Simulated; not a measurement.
Q: All-electron atom: Md82+ in [Ar] 3d1. Method: Dirac Kohn-Sham, BLYP, spin-unpolarised, spherical densities, finite nucleus; open shells fill j = l - 1/2 first; Fermi nuclear charge, rms radius 5.89 fm (estimated from 0.836 A^(1/3) + 0.57 fm); computed with a radial shooting solver on a logarithmic mesh with Libxc functionals. Some entries of the table are withheld. Estimate them.

| orbital | occ. | eigenvalue (eV) | <r> (bohr) | r(max) (bohr) |
|---|---|---|---|---|
| 1s1/2 | 2 | -153313.2 | 0.01181 | (1) |
| 2s1/2 | 2 | (2) | 0.04834 | 0.04171 |
| 2p1/2 | 2 | -34777.61 | 0.03851 | 0.02881 |
| 2p3/2 | 4 | -28535.28 | 0.04979 | 0.03888 |
| 3s1/2 | 2 | (3) | 0.1213 | 0.1153 |
| 3p1/2 | 2 | -13540.63 | 0.1125 | (4) |
| 3p3/2 | 4 | -11876.32 | 0.1299 | (5) |
| 3d3/2 | 1 | -11470.54 | (6) | 0.09300 |
| 3d5/2 | 0 | -11132.83 | (7) | 0.09760 |

A: 
(1) 1s1/2 r(max) (bohr): 0.006778
(2) 2s1/2 eigenvalue (eV): -35580.68
(3) 3s1/2 eigenvalue (eV): -13854.59
(4) 3p1/2 r(max) (bohr): 0.1056
(5) 3p3/2 r(max) (bohr): 0.1235
(6) 3d3/2 <r> (bohr): 0.1102
(7) 3d5/2 <r> (bohr): 0.1153

Run time: the calculation behind this needed 0.06 s on one thread (processor not recorded).
